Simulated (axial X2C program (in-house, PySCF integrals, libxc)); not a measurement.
What spin–orbit coupling does to TsCl

All values were computed with an axial X2C code built on PySCF integrals. Spin-free means the one-electron spin-free X2C Hamiltonian; two-component (2c) means X2C with spin–orbit coupling and atomic mean-field two-electron Coulomb and Gaunt terms, so the difference of the two also holds small scalar two-electron terms. Basis: Ts dyall-cv3z [14s16p11d8f1g], Cl dyall-av3z [9s8p3d2f] (cores contracted in-house); Gaussian nuclei, density fitting, unrestricted open shells. Masses: Ts 294 u (mass number), Cl 34.969 u.

Spin-free state: M_S = 0, Λ = 0 (closed shell); fragments Ts + Cl.

```tsv
level	Re (Å)	ωe (cm⁻¹)	De (eV)	μ (D)
PBE0	2.516	344.2	2.346	-2.73
HF	2.523	355.2	0.840	-3.40
MP2	2.524	348.2	2.316	n/a
CCSD	2.536	339.9	2.060	n/a
CCSD(T)	2.543	333.0	2.172	n/a
r2SCAN0	2.512	349.0	2.147	-2.76
```

Correlated methods: 14 electrons correlated (number of frozen shells: Ts 6 s, 5 p, 4 d, 2 f; Cl 2 s, 1 p), 244 virtual spin orbitals or spinors in MP2, 88 natural virtuals in coupled cluster.

Dipoles are positive if Cl is the positive end.

Two-component determinant lowest at the distance of the search:

Ω = 0 (closed shell); fragments Ts + Cl.

```tsv
level	Re (Å)	ωe (cm⁻¹)	De (eV)	μ (D)
PBE0	2.670	280.1	2.488	-5.28
HF	2.710	273.9	1.182	-6.70
MP2	2.680	284.8	2.475	n/a
CCSD	2.693	278.7	2.237	n/a
CCSD(T)	2.697	276.5	2.336	n/a
r2SCAN0	2.664	284.7	2.372	-5.32
```

Task: From the two tables, how do the constants change at the CCSD(T) level (2c against spin-free)?

Result: At the CCSD(T) level Re goes up by 0.154 Å and ωe drops by 56.5 cm⁻¹; De changes by 0.164 eV.

The state is one determinant whose occupation by symmetry is held fixed; it was picked as the lowest of a PBE0 search that is not exhaustive. Closed shells are restricted here (equal orbitals for both partners); the stretched side of such a curve lies too high. Dissociation energies refer to the lowest single-determinant-based atoms at the same level and basis. CCSD and (T) use frozen natural virtuals with an MP2 correction for the truncation; (T) itself is uncorrected, so its De runs slightly low. In 2c an atomic determinant is not the ground J level, so De misses part of the atomic spin–orbit lowering. This holds for PBE0, r2SCAN0. The functionals have no current-density term, which raises determinants with orbital currents, atoms included. With the outer-core shells frozen, correlated bond lengths of heavy atoms tend to come out a few hundredths of an ångström too long.

Timing: 10 timed runs behind this (inputs of 2 atoms) took 4.1 to 67 s of wall time each (median 9.4 s), on one thread of Intel Xeon at 2.3 GHz. The hosts were shared, so the times are rough.
